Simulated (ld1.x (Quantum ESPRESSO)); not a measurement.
PBEsol TM semilocal dataset for scandium, scalar-relativistic all-electron reference.

ld1.x (Quantum ESPRESSO) 7.5 input, shortened:

```
&input
   title='Sc', zed=21., rel=1, dft='PBESOL', iswitch=3,
   config='[Ar] 3d1 4s0.5 4p0 4f-2'
 /
 &inputp
   pseudotype=1, tm=.true., lloc=2,
   nlcc=.true., rcore=0.75
 /
4
3S  1  0   2.00   0.00  1.25  1.25  0.0
3P  2  1   6.00   0.00  1.15  1.15  0.0
4F  4  3  -2.00   0.25  1.70  1.70  0.0
3D  3  2   1.00   0.00  2.00  2.00  0.0
 &test
   configts(1)='3s2 3p6 3d1 4s0.5 4p0'
 /
```

Occupied shells without a wave of their own: 4s. They enter only through the test configuration that unscreens the potential, and ld1.x also counts them in the model core charge.

All-electron outer shells of the reference configuration (PBEsol, scalar-relativistic, ld1.x):

```
shell  level (eV)  outermost node (bohr)  outermost maximum (bohr)
   2p     -399.01                      –                      0.23
   3s      -65.89                   0.42                      0.92
   3p      -44.55                   0.39                      0.97
   3d      -13.78                      –                      1.08
   4s      -12.64                   1.31                      2.84
   4p       -8.89                   1.46                      3.38
```

(1) Estimate the cutoffs (Ry, on a coarse ladder) from which the occupation-weighted sum of valence levels, in a spherical-Bessel basis at the reference potential, stays within 10 and 1 mRy of its value at 400 Ry.

(2) Which valence shell sets the plane-wave cutoff?

(3) Tests: 3s2 3p6 3d1 4s2 4p0; 3s2 3p6 3d1 4s1 4p0; 3s2 3p6 3d1 4s0 4p0; 3s2 3p6 3d0 4s2 4p1; 3s2 3p6 3d1 4s0 4p1; 3s2 3p6 3d0 4s2 4p0; 3s2 3p6 3d0 4s0 4p0. Which has the largest error in its energy relative to the reference configuration, and how large is it?

Answers

(1) 90 Ry and 140 Ry.

(2) 3s: its level needs 100 Ry to come within 1 mRy, against 80 Ry for 3p.

(3) 3s2 3p6 3d0 4s2 4p1, with -157 meV (all-electron minus pseudo) on -9.00 eV.

ld1.x takes every shell without a wave as core, so the model core holds the 4s electrons as well and exchange and correlation see them twice. This cancels in the reference configuration, but the file is broken for other ones, and its errors say nothing about a proper core correction.

Cost: the calculation behind this needed 1.3 s on one thread (processor not recorded).
